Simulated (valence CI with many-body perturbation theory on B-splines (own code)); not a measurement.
# Sensitivity of CI+MBPT for Tc²⁺

Calculated by valence CI with perturbative core correlation (CI+MBPT): five valence electrons over a frozen Dirac-Fock core [Kr], radial functions for each j: 6 s, 6 p, 5 d, 5 f, 1 g, with the one-electron correlation potential Σ1, the two-electron term Σ2, the three-electron term Σ3, Breit, model QED; selected CI, second order for the rest, scaled by the run's own slope (own B-spline code, finite nucleus).

No measured levels were compared; by estimate terms of the open shell hold to 2 to 4 % of their energy, and close levels can change places; different configurations can be misplaced against each other by 1,000 to 8,000 cm⁻¹. Among the levels kept, up to 1100 cm⁻¹ of a level comes from second order outside the variational space, and about a tenth of that is noise between levels of different J, which matters for small intervals. Only levels of the ground parity were solved; by the run's estimate the other parity begins above the list, which can be wrong where configurations are misplaced.

The reference run has the lowest level 4d5 6S_5/2 and an ionisation energy of 29.2003 eV. Its largest variational space holds 9992 state functions.

Names give the largest LS component (configuration and term), which can be under half, so a name can repeat, a term be missing and a line seem to break the LS rules; names also repeat where a configuration has a term twice.

Changed runs:
A. scale of Σ1 1 → 0; scale of Σ2 1 → 0; three-electron term on → off
B. scale of Σ1 1 → 1.1
C. highest l in the core sums 6 → 5; box radius (bohr) 21.067 → 41.52
D. factor on the speed of light 1 → 1.1 (bad on purpose)

Excitation energies of the reference run in cm⁻¹, and shifts in cm⁻¹:

```csv
Level,Reference,A,B,C,D
4d5 4G_5/2,19650,+221,+41,-16,+121
4d5 4G_7/2,19815,+206,+43,-15,+69
4d5 4G_11/2,19916,+165,+27,-31,+28
4d5 4G_9/2,19919,+204,+44,-15,+49
4d5 4P_5/2,22089,-1724,+45,-22,+335
4d5 4P_3/2,22360,-1868,+48,-20,+262
4d5 4P_1/2,22792,-2141,+54,-18,+176
4d5 4D_7/2,23961,-1049,+58,-14,+110
4d5 4D_1/2,24376,-1436,+67,-12,-7.9
4d5 4D_3/2,24784,-1603,+71,-12,-87
4d5 4D_5/2,24829,-1570,+71,-13,-66
4d5 2I_11/2,28626,+1136,+39,-42,+93
Ionisation energy (eV),29.2003,-1.7007,+0.1118,+0.0446,+0.1065
```

Cost: 5 timed runs behind this needed 84 s to 1.7 min of wall time each (median 86 s), on one thread of Arm Neoverse V2. The hosts were shared, so the times are rough.
